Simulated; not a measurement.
**Which isomer of C2H6ClFSi gives these data?**

These gas-phase data were calculated for one isomer of C2H6ClFSi at BLYP-D3(BJ)/def2-SVP (harmonic, unscaled wavenumbers; equilibrium rotational constants with average atomic masses):

```
rotational constants            : 5.233, 1.73, 1.379 GHz
all wavenumbers above 1500 cm⁻¹ : 3044, 3031, 3006, 2952, 2212, 2196
```

Candidates:

(1) `C[C@H](Cl)[SiH2]F`, a singlet
(2) `CC[Si@H](F)Cl`, a singlet
(3) `C[Si](C)(F)Cl`, a singlet

Problem. Which candidate do the data belong to?

Solution. Candidate (1). The band at 2212 cm⁻¹ lies where the Si–H stretch is expected; (3) has no mode between 2000 and 2380 cm⁻¹. 2 modes lie between 2000 and 2380 cm⁻¹, one for each Si–H bond, while (2) has 1.

The same quantities for all candidates:

```
     rotational constants (GHz)         wavenumbers above 1500 cm⁻¹  E above the lowest, BLYP-D3(BJ)/def2-SVP (kcal/mol)
(1)          5.233, 1.73, 1.379  3044, 3031, 3006, 2952, 2212, 2196                                                 50.9
(2)          5.133, 1.76, 1.417  3035, 3025, 2997, 2955, 2953, 2199                                                 13.9
(3)         3.298, 2.226, 2.115  3056, 3056, 3047, 3045, 2961, 2959                                                  0.0
```

Each candidate is one conformer. Programs: an electronic-structure code.

Time and hardware: 6 timed runs behind this (inputs of 11 atoms) took 35 s to 4.2 min of wall time each (median 2.5 min), on 2 threads of AMD EPYC (Zen 3). Launch command: `dft run input.yaml --threads 2 --pin off --max-ram 4350MiB --events-out events.jsonl --progress --plain --runs-dir runs`. The hosts were shared with other jobs. The program was a development build.
